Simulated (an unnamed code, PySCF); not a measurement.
System: SbH₃ (charge 0, triplet). 
Structure (B3LYP-D3(BJ)/def2-TZVP (unnamed code) minimum search):
```
Sb
H 1 1.7056
H 1 1.8575 2 90.85
H 1 1.8575 2 90.85 3 180.00
```
Charge 0, spin multiplicity 3.

Total electronic energies in hartree. Cores are frozen in MP2, double hybrids, RPA and coupled cluster. Open shells: UHF or UKS. Spin-orbit coupling is left out. The frozen core is the preceding noble-gas configuration, with the filled d and f shells of earlier blocks. Past Kr the def2 sets carry scalar-relativistic core potentials. CBS marks a two-point X^-3 extrapolation of the correlation energy; Hartree-Fock from the larger set. [CCSD(T)-MP2]/basis is that difference in the basis named.

```json
[
 {"level": "HF/def2-SVPD", "program": "unnamed code", "energy (Eh)": "-240.88681"},
 {"level": "RI-HF/def2-TZVPP", "program": "unnamed code", "energy (Eh)": "…"},
 {"level": "RI-HF/def2-QZVPPD", "program": "unnamed code", "energy (Eh)": "-240.89939"},
 {"level": "BP86-D3(BJ)/def2-TZVPD", "program": "PySCF + dftd3", "energy (Eh)": "-242.06575"},
 {"level": "BP86-D4/def2-TZVPD", "program": "PySCF + dftd4", "energy (Eh)": "-242.06503"},
 {"level": "B3LYP/def2-TZVPD", "program": "unnamed code", "energy (Eh)": "-242.01804"},
 {"level": "r2SCANh-D4/def2-TZVPD", "program": "unnamed code + dftd4", "energy (Eh)": "-242.01342"},
 {"level": "r2SCAN0-D4/def2-TZVPD", "program": "unnamed code + dftd4", "energy (Eh)": "-241.99506"},
 {"level": "HSE06-D3(BJ)/def2-TZVPD", "program": "unnamed code + dftd3", "energy (Eh)": "-241.93119"},
 {"level": "LC-wPBE-D3(BJ)/def2-TZVPD", "program": "unnamed code + dftd3", "energy (Eh)": "-241.96595"},
 {"level": "RI-MP2/def2-TZVPPD", "program": "unnamed code", "energy (Eh)": "…"},
 {"level": "RI-MP2/def2-QZVPP", "program": "unnamed code", "energy (Eh)": "-241.03005"},
 {"level": "RI-MP2/CBS(def2-TZVPPD,def2-QZVPPD)", "program": "unnamed code", "energy (Eh)": "…"},
 {"level": "RI-MP2/CBS(def2-TZVPP,def2-QZVPP)+[CCSD(T)-MP2]/def2-SVP", "program": "unnamed code", "energy (Eh)": "-241.0686"},
 {"level": "CCSD(T)/CBS(def2-TZVPPD,def2-QZVPPD)", "program": "unnamed code", "energy (Eh)": "-241.0699"}
]
```

**Question.** Some entries are withheld; supply them.

**Answer.** 
- RI-HF/def2-TZVPP, energy (Eh): -240.89718
- RI-MP2/def2-TZVPPD, energy (Eh): -241.01895
- RI-MP2/CBS(def2-TZVPPD,def2-QZVPPD), energy (Eh): -241.0371
